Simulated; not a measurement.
Coulomb parameter of the 6d shell of the dubnium ion Db+ in the model configuration [Rn] 5f14 6d3 7s1, as a second difference U = [E(n + 0.5) + E(n - 0.5) - 2 E(n)] / (0.5)^2 with all orbitals relaxed. "Bare": the charge of the atom changes with n. "Screened": the 7s shell takes up the change at fixed total charge, which measures U(6d,6d) + U(7s,7s) - 2 U(6d,7s). All-electron calculation, scalar-relativistic Kohn-Sham, r2SCAN, spin-unpolarised, spherical densities, finite nucleus; meta-GGA in the generalised Kohn-Sham scheme; Fermi nuclear charge, rms radius 5.96 fm (estimated from 0.836 A^(1/3) + 0.57 fm). Program: a radial shooting solver on a logarithmic mesh with Libxc functionals.

| case | configuration | E - E(n) (eV) |
|---|---|---|
| start | [Rn] 5f14 6d3 7s1 | 0.000 |
| bare +0.5 | [Rn] 5f14 6d3.5 7s1 | -3.857 |
| bare -0.5 | [Rn] 5f14 6d2.5 7s1 | 5.895 |
| screened +0.5 | [Rn] 5f14 6d3.5 7s0.5 | 1.498 |
| screened -0.5 | [Rn] 5f14 6d2.5 7s1.5 | -1.483 |

U(bare) = 8.154 eV, U(screened by 7s) = 0.060 eV, against the Slater integral F0(6d,6d) = 10.582 eV with frozen orbitals.

Cost: 5 timed runs behind this took 0.25 to 0.38 s of wall time each (median 0.31 s), on one thread (processor not recorded).
